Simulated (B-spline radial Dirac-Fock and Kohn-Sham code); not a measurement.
## Form factor and incoherent scattering function of Np

System: the free neptunium atom, [Rn] 5f3 6d2 7s2 (not the ground configuration).

The run's input, task.json:

```json
{"items": [{
  "Z": 93,
  "q": 0,
  "cfg": [[1, 0, 2], [2, 0, 2], [2, 1, 6], [3, 0, 2], [3, 1, 6], [3, 2, 10], [4, 0, 2], [4, 1, 6], [4, 2, 10], [4, 3, 14], [5, 0, 2], [5, 1, 6], [5, 2, 10], [5, 3, 3], [6, 0, 2], [6, 1, 6], [6, 2, 2], [7, 0, 2]],
  "A": 237,
  "rrms": 5.7436,
  "do": ["scatter"],
  "s": [0.0, 0.05, 0.1, 0.15, 0.2, 0.25, 0.3, 0.35, 0.4, 0.45, 0.5, 0.6, 0.7, 0.8, 0.9, 1.0, 1.1, 1.2, 1.4, 1.6, 1.8, 2.0, 2.5, 3.0, 3.5, 4.0, 5.0, 6.0],
  "pz": [0, 0.1, 0.15, 0.21, 0.31, 0.44, 0.65, 0.94, 1.4, 2.0, 2.9, 4.2, 6.1, 8.8, 13.0, 19.0, 27.0, 39.0, 57.0, 83.0, 120.0],
  "hv_scatter": [1000, 2000, 8047.8, 10000, 17479.3, 30000, 200000, 1000000]
}]}
```

Run with: `python xray_run.py task.json out`

Method: Dirac-Fock densities. Computed with an atomic code on a B-spline grid. f₀ is the Fourier transform of the spherical electron density, S the Waller-Hartree incoherent function, and s = sin θ/λ.

| s (Å⁻¹) | f₀ | S |
| --- | --- | --- |
| 0 | 93.000 | 0.000 |
| 0.05 | 91.173 | 2.308 |
| 0.1 | 87.013 | 6.040 |
| 0.15 | 82.329 | 9.405 |
| 0.2 | 77.752 | 12.588 |
| 0.25 | 73.386 | 15.537 |
| 0.3 | 69.291 | 18.313 |
| 0.35 | 65.516 | 20.935 |
| 0.4 | 62.067 | 23.357 |
| 0.45 | 58.918 | 25.564 |
| 0.5 | 56.025 | 27.598 |
| 0.6 | 50.857 | 31.370 |
| 0.7 | 46.353 | 34.903 |
| 0.8 | 42.413 | 38.205 |
| 0.9 | 38.971 | 41.262 |
| 1 | 35.951 | 44.067 |
| 1.1 | 33.272 | 46.601 |
| 1.2 | 30.861 | 48.861 |
| 1.4 | 26.651 | 52.694 |
| 1.6 | 23.125 | 55.930 |
| 1.8 | 20.254 | 58.832 |
| 2 | 18.012 | 61.507 |
| 2.5 | 14.509 | 67.382 |
| 3 | 12.445 | 72.045 |
| 3.5 | 10.673 | 75.516 |
| 4 | 9.009 | 78.104 |
| 5 | 6.512 | 81.779 |
| 6 | 5.215 | 84.332 |

f₀ starts at the number of electrons, 93, and has fallen to half at s ≈ 0.70 Å⁻¹. The sum of ⟨r²⟩ over the electrons is 107.6 bohr². It fixes the forward electron scattering factor, f_e(0) = (a₀/3)Σ⟨r²⟩ = 18.985 Å.
